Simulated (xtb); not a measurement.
xtb input (GFN2-xTB):

```bash
xtb mol.xyz --gfn 2 --sp --chrg 1 --uhf 0
```
mol.xyz:
```
4

Cl    -1.43370246    -0.17800052     0.01936132
C     -0.00925733     0.60505668    -0.02645622
Cl     1.43849366    -0.13515052    -0.00566873
H     -0.02590629     1.69322759    -0.07403672
```

End of the output:

```
         :::::::::::::::::::::::::::::::::::::::::::::::::::::
         ::                     SUMMARY                     ::
         :::::::::::::::::::::::::::::::::::::::::::::::::::::
         :: total energy             -11.205135553210 Eh    ::
         :: gradient norm              0.007825402146 Eh/a0 ::
         :: HOMO-LUMO gap              2.531828186460 eV    ::
         ::.................................................::
         :: SCC energy               -11.246890432991 Eh    ::
         :: -> isotropic ES            0.134537267230 Eh    ::
         :: -> anisotropic ES         -0.011085544106 Eh    ::
         :: -> anisotropic XC         -0.001120710719 Eh    ::
         :: -> dispersion             -0.001781568602 Eh    ::
         :: repulsion energy           0.041754879780 Eh    ::
         :: add. restraining           0.000000000000 Eh    ::
         :: total charge               1.000000000000 e     ::
         :::::::::::::::::::::::::::::::::::::::::::::::::::::

           -------------------------------------------------
          |                Property Printout                |
           -------------------------------------------------

    * Orbital Energies and Occupations

         #    Occupation            Energy/Eh            Energy/eV
      -------------------------------------------------------------
         1        2.0000           -1.3077234             -35.5850
         2        2.0000           -1.3042756             -35.4911
         3        2.0000           -0.8941840             -24.3320
         4        2.0000           -0.8176395             -22.2491
         5        2.0000           -0.8052011             -21.9106
         6        2.0000           -0.7862721             -21.3956
         7        2.0000           -0.7084596             -19.2782
         8        2.0000           -0.6978954             -18.9907
         9        2.0000           -0.6902695             -18.7832 (HOMO)
        10                         -0.5972266             -16.2514 (LUMO)
        11                         -0.4149195             -11.2905
        12                         -0.3482735              -9.4770
        13                         -0.2684847              -7.3058
Note: The following floating-point exceptions are signalling: IEEE_DENORMAL
normal termination of xtb
        14                         -0.2600182              -7.0755
        15                         -0.2577347              -7.0133
        16                         -0.2569269              -6.9913
        17                         -0.2566783              -6.9846
        18                         -0.2563869              -6.9766
        19                         -0.2560897              -6.9686
        20                         -0.2258519              -6.1457
       ...                                ...                  ...
        23                          0.0726576               1.9771
      -------------------------------------------------------------
                  HL-Gap            0.0930430 Eh            2.5318 eV
             Fermi-level           -0.6437480 Eh          -17.5173 eV

     #   Z          covCN         q      C6AA      α(0)
     1  17 Cl       1.065     0.310    90.406    14.547
     2   6 C        2.711     0.150    24.732     8.140
     3  17 Cl       1.065     0.310    90.406    14.547
     4   1 H        0.925     0.231     0.955     1.528

 Mol. C6AA /au·bohr⁶  :        623.122655
 Mol. C8AA /au·bohr⁸  :      23394.856660
 Mol. α(0) /au        :         38.762180

Wiberg/Mayer (AO) data.
largest (>0.10) Wiberg bond orders for each atom

 ---------------------------------------------------------------------------
     #   Z sym  total        # sym  WBO       # sym  WBO       # sym  WBO
 ---------------------------------------------------------------------------
     1  17 Cl   1.758 --     2 C    1.475     3 Cl   0.265
     2   6 C    3.862 --     1 Cl   1.475     3 Cl   1.475     4 H    0.911
     3  17 Cl   1.758 --     2 C    1.475     1 Cl   0.265
     4   1 H    0.947 --     2 C    0.911
 ---------------------------------------------------------------------------

Topologies differ in total number of bonds
Writing topology from bond orders to xtbtopo.mol

molecular dipole:
                 x           y           z       tot (Debye)
 q only:       -0.011       0.726      -0.032
   full:       -0.006       0.395      -0.017       1.006
molecular quadrupole (traceless):
                xx          xy          yy          xz          yz          zz
 q only:        3.254       0.042       0.330      -0.057      -0.172      -3.584
  q+dip:        5.725       0.091      -0.500      -0.092      -0.208      -5.225
   full:        5.869       0.111      -1.605      -0.087      -0.118      -4.264

           -------------------------------------------------
          | TOTAL ENERGY              -11.205135553210 Eh   |
          | GRADIENT NORM               0.007825402146 Eh/α |
          | HOMO-LUMO GAP               2.531828186460 eV   |
           -------------------------------------------------

------------------------------------------------------------------------
------------------------------------------------------------------------
 total:
 SCF:
```
